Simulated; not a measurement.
Values are calculated unless marked as measured or tabulated.
Species: Ds. Configuration: [Hg] 5f14 6p5.75 6d9 7s1 7p0.25 (fractional occupations, a model configuration).

Level of theory: Dirac Kohn-Sham, PBEsol, spin-unpolarised, spherical densities, point nucleus; open shells are shared between the two j in proportion to 2j + 1 (a radial shooting solver on a logarithmic mesh with Libxc functionals).

Energy parts (hartree):
| part | energy |
|---|---|
| total | -45183.7095 |
| kinetic | 64553.0723 |
| electron-nucleus | -125260.6653 |
| Hartree | 16193.4581 |
| exchange-correlation | -669.5747 |

Orbitals (lengths in bohr, moments of r in powers of bohr; r(max) is where P^2 peaks):
orbital,occ.,eigenvalue (hartree),r(max),small-component weight
1s1/2,2,-6741.037,0.005467,1.99e-01
2s1/2,2,-1357.587,0.03565,4.89e-02
2p1/2,2,-1314.028,0.02363,4.90e-02
2p3/2,4,-952.8522,0.03534,3.74e-02
3s1/2,2,-361.3635,0.1026,1.71e-02
3p1/2,2,-342.0947,0.09375,1.71e-02
3p3/2,4,-255.0906,0.1165,1.36e-02
3d3/2,4,-227.8495,0.08818,1.35e-02
3d5/2,6,-212.7262,0.09377,1.28e-02
4s1/2,2,-101.8907,0.2274,6.62e-03
4p1/2,2,-92.89271,0.2223,6.50e-03
4p3/2,4,-68.29238,0.2642,5.17e-03
4d3/2,4,-55.12877,0.2502,4.94e-03
4d5/2,6,-51.10318,0.2610,4.66e-03
4f5/2,6,-33.80043,0.2139,4.31e-03
4f7/2,8,-32.62549,0.2185,4.20e-03
5s1/2,2,-25.77777,0.4544,2.47e-03
5p1/2,2,-21.88059,0.4603,2.35e-03
5p3/2,4,-14.94176,0.5398,1.81e-03
5d3/2,4,-9.50560,0.5599,1.57e-03
5d5/2,6,-8.51958,0.5826,1.46e-03
6s1/2,2,-4.40853,0.9103,7.05e-04
6p1/2,1.91667,-3.07078,0.9628,6.05e-04
5f5/2,6,-2.18193,0.6351,1.03e-03
5f7/2,8,-1.98490,0.6481,9.82e-04
6p3/2,3.83333,-1.71246,1.163,4.00e-04
7s1/2,1,-0.32550,2.197,9.39e-05
6d3/2,3.6,-0.30539,1.437,2.04e-04
6d5/2,5.4,-0.21369,1.534,1.70e-04
7p1/2,0.0833333,-0.10194,2.727,4.81e-05
7p3/2,0.166667,-0.03313,3.903,1.81e-05

The highest occupied level is 7p3/2 at -0.901 eV. The density falls to 0.001 e/bohr^3 at r = 4.48 bohr. Summed over all electrons, <r^2> = 84.91 bohr^2, which gives a Langevin (diamagnetic) susceptibility term of -67.3 x 10^-6 cm^3/mol.

Run time: the run behind this took 0.34 s on one thread (processor not recorded).
